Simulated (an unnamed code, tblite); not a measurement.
Species of one formula, C6H14Be (singlet), each relaxed with PBE-D4/def2-SVP in the unnamed code.

The xTB rows come from tblite. Correlated methods freeze 6 core orbitals.

Other spin states weren't relaxed.

A: Be(nPr)2 (C6H14Be)

B: BeMeNp (C₆H₁₄Be)

C: Be(iPr)2 (C6H14Be)

Problem. Estimate which lies lowest at each level, and how far above it the others are (eV).

Solution. 
```json
{"level": "GFN1-xTB", "A": "0.40", "B": "0.00", "C": "0.67"}
{"level": "GFN2-xTB", "A": "0.43", "B": "0.00", "C": "0.65"}
{"level": "HF/STO-3G", "A": "0.16", "B": "0.00", "C": "0.41"}
{"level": "HF/def2-SVP", "A": "0.18", "B": "0.00", "C": "0.47"}
{"level": "HF/def2-TZVP", "A": "0.18", "B": "0.00", "C": "0.49"}
{"level": "PBE-D4/def2-SVP", "A": "0.32", "B": "0.00", "C": "0.55"}
{"level": "PBE-D4/def2-TZVP", "A": "0.32", "B": "0.00", "C": "0.56"}
{"level": "r2SCAN-D4/def2-TZVP", "A": "0.39", "B": "0.00", "C": "0.65"}
{"level": "PBE0-D4/def2-SVP", "A": "0.32", "B": "0.00", "C": "0.56"}
{"level": "PBE0-D4/def2-TZVP", "A": "0.33", "B": "0.00", "C": "0.58"}
{"level": "r2SCAN0-D4/def2-TZVP", "A": "0.38", "B": "0.00", "C": "0.64"}
{"level": "CAM-B3LYP-D4/def2-TZVP", "A": "0.34", "B": "0.00", "C": "0.61"}
{"level": "MP2/def2-SVP", "A": "0.42", "B": "0.00", "C": "0.65"}
{"level": "MP2/def2-TZVP", "A": "0.47", "B": "0.00", "C": "0.70"}
{"level": "CCSD/def2-SVP", "A": "0.34", "B": "0.00", "C": "0.58"}
{"level": "CCSD(T)/def2-SVP", "A": "0.37", "B": "0.00", "C": "0.61"}
```
Point groups (tolerance 0.1 Å): A C2h, B not assigned, C C2h.

Timing (inputs of 21 atoms), wall time on Intel Xeon 6975P-C: CCSD(T)/def2-SVP single point in the unnamed code (3 runs), 14 s each on 4 threads. The times give a sense of scale. The hosts were shared with other jobs. The unnamed code was a development build.
